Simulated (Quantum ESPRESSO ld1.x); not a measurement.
The numbers below are computed, except where a source is named.
At13+, 72 electrons, occupied as [Kr] 4d10 4f14 5p6 5d4 6s2 (not the ground configuration). Level of theory: scalar-relativistic Kohn-Sham, LDA (Slater exchange, VWN5 correlation), spin-polarised, spherical densities, point nucleus; open shells are filled with parallel spins first (ld1.x of Quantum ESPRESSO 7.5).

Normalised radial functions P(r) = r R(r), r in bohr:

r          4f up  6s down
0.002433  0.0000   0.1122
0.002787  0.0000   0.1201
0.003219  0.0000   0.1280
0.003718  0.0000   0.1353
0.004259  0.0000   0.1413
0.004919  0.0000   0.1460
0.005681  0.0000   0.1485
0.006508  0.0000   0.1481
0.007517  0.0001   0.1441
0.008681  0.0001   0.1354
0.009945  0.0002   0.1221
0.01149   0.0004   0.1018
0.01326   0.0006   0.0746
0.0152    0.0010   0.0422
0.01755   0.0017   0.0012
0.02027   0.0029  -0.0453
0.02322   0.0046  -0.0923
0.02682   0.0075  -0.1414
0.03097   0.0122  -0.1847
0.03548   0.0190  -0.2144
0.04098   0.0302  -0.2267
0.04733   0.0472  -0.2124
0.05422   0.0711  -0.1698
0.06262   0.1078  -0.0931
0.07232   0.1604   0.0106
0.08286   0.2287   0.1212
0.09569   0.3252   0.2304
0.1105    0.4502   0.3044
0.1266    0.5957   0.3170
0.1462    0.7765   0.2520
0.1689    0.9768   0.1069
0.1935    1.1709  -0.0801
0.2234    1.3617  -0.2814
0.258     1.5135  -0.4205
0.2956    1.5995  -0.4397
0.3414    1.6135  -0.3127
0.3943    1.5423  -0.0539
0.4517    1.4031   0.2468
0.5217    1.1971   0.5224
0.6025    0.9567   0.6471
0.6903    0.7245   0.5627
0.7972    0.4988   0.2597
0.9207    0.3130  -0.1844
1.055     0.1829  -0.6125
1.218     0.0920  -0.9421
1.407     0.0402  -1.0578
1.612     0.0159  -0.9657
1.861     0.0049  -0.7264
2.15      0.0012  -0.4503
2.463     0.0003  -0.2377
2.844     0.0000  -0.0974
3.285     0.0000  -0.0312
3.764     0.0000  -0.0083
4.346     0.0000  -0.0015

4f up: eigenvalue -452.90 eV, 0 radial nodes, <r> = 0.412 bohr, 90 % of the charge inside 0.644 bohr. 6s down: eigenvalue -201.25 eV, 5 radial nodes at r = 0.0176, 0.0713, 0.183, 0.404, 0.870 bohr, <r> = 1.42 bohr, 90 % of the charge inside 1.97 bohr.

The calculation behind this took 0.84 s on one thread (processor not recorded).
